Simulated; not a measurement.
Values are calculated unless marked as measured or tabulated.
Ionisation of neutral hassium, [Rn] 5f14 6d6 7s2, to Hs+, [Rn] 5f14 6d5 7s2, under several functionals. Non-relativistic Kohn-Sham, spin-polarised, spherical densities, point nucleus; open shells are filled with parallel spins first (spin-orbit coupling, left out, can overturn this in heavy ions); a radial shooting solver on a logarithmic mesh with Libxc functionals.

| functional | E(Hs) (hartree) | Exc (hartree) | IE (eV) | -e(HOMO) (eV) | <r> HOMO (bohr) | IE error (eV) |
|---|---|---|---|---|---|---|
| Wu-Cohen GGA | -37558.0238 | -565.3212 | 11.407 | 4.114 | 3.762 | +3.807 |
| exchange-only r2SCAN | -37552.6490 | -559.9461 | 9.643 | 3.415 | 4.082 | +2.043 |
| TASK exchange with Perdew-Wang LDA correlation | -37556.6124 | -563.9622 | 10.469 | 4.200 | 3.978 | +2.869 |
| LDA (Slater exchange, VWN5 correlation) | -37547.1600 | -554.3852 | 11.743 | 4.355 | 3.741 | +4.143 |
| revTPSS | -37556.2010 | -563.4718 | 11.235 | 4.033 | 3.799 | +3.635 |
| B86b exchange with PBE correlation | -37560.9406 | -568.2578 | 11.344 | 4.114 | 3.786 | +3.744 |
| TPSS | -37558.3084 | -565.5958 | 11.242 | 3.988 | 3.799 | +3.642 |
| exchange-only LDA | -37535.4355 | -542.5570 | 10.084 | 3.292 | 3.935 | +2.484 |
| r2SCAN | -37559.7862 | -567.1321 | 11.017 | 4.264 | 3.862 | +3.417 |
| BLYP | -37560.2776 | -567.5743 | 11.336 | 4.116 | 3.774 | +3.736 |

NIST Atomic Spectra Database: 7.6 eV (semi-empirical). Closest: exchange-only r2SCAN. The Delta-SCF values span 2.10 eV, the total energies 25.51 hartree. The highest occupied level is 7s. Relativity is left out here, which matters for elements this heavy. Open shells are spherical and high-spin; term and fine-structure splittings are not resolved.

Cost: 20 timed runs behind this needed 0.36 to 0.66 s of wall time each (median 0.41 s), on one thread of Intel Xeon Platinum 8259CL. The hosts were shared with other jobs, which can slow a run.
